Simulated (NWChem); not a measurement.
```tsv
	SMILES	formula	geometry optimised at
A	O=C=NBF	CHBFNO	PBE-D3(BJ)/def2-SVP
B	[NH2][Cd][SiH3]	CdSiNH5	PBE0/def2-SVP
C	C[O][Au]<-[NH3]	CH6AuNO	PBE-D3(BJ)/def2-SVP
D	[SiH3][Bi]([Cl])[Cl]	SiBiH3Cl2	PBE0/def2-SVP
```

### Question
Rank by dipole moment, lowest first, as NWChem gives it at TPSSh/def2-SVP; def2 core potentials past Kr. Flexible species stand in one conformer each, which need not be the lowest.

### Answer
A (0.78 D), B (1.21 D), D (3.77 D), C (7.43 D)
